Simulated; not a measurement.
Species: Fe10+. Configuration: [He] 2s2 2p5 3s2 3p5 (not the ground configuration). Calculated with a radial shooting solver on a logarithmic mesh with Libxc functionals: non-relativistic Kohn-Sham, PBE, spin-polarised, spherical densities, point nucleus; open shells are filled with parallel spins first.

Normalised radial functions P(r) = r R(r), r in bohr:

r	3p down
0.002165	0.0011
0.002709	0.0017
0.003389	0.0026
0.004274	0.0042
0.005348	0.0064
0.00669	0.0099
0.00837	0.0151
0.01047	0.0231
0.01321	0.0354
0.01652	0.0531
0.02067	0.0787
0.02586	0.1152
0.03235	0.1658
0.0408	0.2363
0.05104	0.3239
0.06386	0.4291
0.07989	0.5443
0.09995	0.6521
0.126	0.7244
0.1577	0.7137
0.1973	0.5786
0.2468	0.2898
0.3088	-0.1405
0.3863	-0.6380
0.4872	-1.0847
0.6095	-1.3014
0.7625	-1.2259
0.954	-0.9134
1.193	-0.5283
1.505	-0.2199
1.883	-0.0652
2.356	-0.0124

3p down: eigenvalue -286.00 eV, 1 radial node at r = 0.289 bohr, <r> = 0.714 bohr, 90 % of the charge inside 1.06 bohr.

Run time: the calculation behind this took 0.06 s of wall time on one thread (processor not recorded).
